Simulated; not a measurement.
Reactions of C$_{2}$H$_{9}$BN$_{2}$ (`BNCCN`).

Gas-phase electronic energies from the program, PBE0-D4/def2-TZVP geometries. CCSD(T)/CBS is the MP2 limit (def2-TZVPP, def2-QZVPP) plus CCSD(T) − MP2 in def2-TZVPP, frozen cores. This one scheme is used for every species. Double bonds are as drawn, so ΔE can hold a change between cis and trans. Functionals use def2-TZVPP. B3LYP here is the variant with VWN-RPA as its local correlation; programs differ in this. One conformer a species, not always the lowest.

```json
{"reaction": "`BNCCN` + `N=CS` → `NC/N=C/S` + `BNC`", "B3LYP-D4 (kcal/mol)": "3.1", "HF/CBS(def2) (kcal/mol)": "2.9", "PBE-D4 (kcal/mol)": "3.1"}
{"reaction": "`BNCCN` + `CCNC(C)(C)C` → `BN(CC)C(C)(C)C` + `NCCN`", "B3LYP-D4 (kcal/mol)": "3.4", "HF/CBS(def2) (kcal/mol)": "6.6", "PBE-D4 (kcal/mol)": "3.1"}
{"reaction": "`BNCCN` + `[OH][AlH][OH]` → `B[O][AlH][OH]` + `NCCN`", "B3LYP-D4 (kcal/mol)": "4.5", "HF/CBS(def2) (kcal/mol)": "-0.6", "PBE-D4 (kcal/mol)": "6.6"}
{"reaction": "`BNCCN` + `CB(C)Cl` → `BB(C)Cl` + `CNCCN`", "B3LYP-D4 (kcal/mol)": "60.4", "HF/CBS(def2) (kcal/mol)": "57.9", "PBE-D4 (kcal/mol)": "59.7"}
{"reaction": "`BNCCN` + `CO[SiH]([SiH3])Cl` → `BO[SiH]([SiH3])Cl` + `CNCCN`", "B3LYP-D4 (kcal/mol)": "1.7", "HF/CBS(def2) (kcal/mol)": "-1.7", "PBE-D4 (kcal/mol)": "2.5"}
{"reaction": "`BNCCN` + `N=C(F)S` → `B/N=C(/F)S` + `NCCN`", "B3LYP-D4 (kcal/mol)": "10.2", "HF/CBS(def2) (kcal/mol)": "11.7", "PBE-D4 (kcal/mol)": "10.1"}
{"reaction": "`BNCCN` + H₂S → `BNCS` + CH₃NH₂", "B3LYP-D4 (kcal/mol)": "5.9", "HF/CBS(def2) (kcal/mol)": "6.3", "PBE-D4 (kcal/mol)": "5.6"}
{"reaction": "`BNCCN` + propane → `CC(C)CN` + `BNC`", "B3LYP-D4 (kcal/mol)": "2.3", "HF/CBS(def2) (kcal/mol)": "3.3", "PBE-D4 (kcal/mol)": "2.1"}
{"reaction": "`BNCCN` + NH₃ → `NCCN` + `BN`", "B3LYP-D4 (kcal/mol)": "4.1", "HF/CBS(def2) (kcal/mol)": "2.4", "PBE-D4 (kcal/mol)": "4.3"}
{"reaction": "`BNCCN` + `CN[SiH2]Cl` → `BN(C)[SiH2]Cl` + `NCCN`", "B3LYP-D4 (kcal/mol)": "6.6", "HF/CBS(def2) (kcal/mol)": "6.7", "PBE-D4 (kcal/mol)": "6.7"}
```

(1) Give the CCSD(T)/CBS values in the same order. (An estimate is asked.)

Largest T1 diagnostic: 0.015, for `B/N=C(/F)S`.

## Answers

(1) The program gave: 4.3, 2.0, 5.0, 60.7, 0.5, 12.4, 7.0, 1.7, 4.6, 5.5 kcal/mol.

Wall-clock times of runs on species here (3 to 24 atoms): PBE0-D4/def2-TZVPP single point (25 runs), 0.25 to 4.2 s each on 2 to 4 threads, plus one NVIDIA H100 GPU for 2 of the runs; B3LYP-D4/def2-TZVPP single point (25 runs), 0.25 to 9 s each on 2 to 4 threads, plus one NVIDIA H100 GPU for 2 of the runs; MP2/def2-QZVPP single point (20 runs), 4.6 to 40 s each on 2 to 4 threads, plus one NVIDIA H100 GPU for 2 of the runs; PBE0-D4/def2-TZVP vibrational analysis (20 runs), 2.9 s to 4.1 min each on 2 to 4 threads. They ran on various AMD EPYC, Arm Neoverse and Intel Xeon processors (where recorded). Some hosts and some GPUs were shared, so the times are rough. The program was a development build.
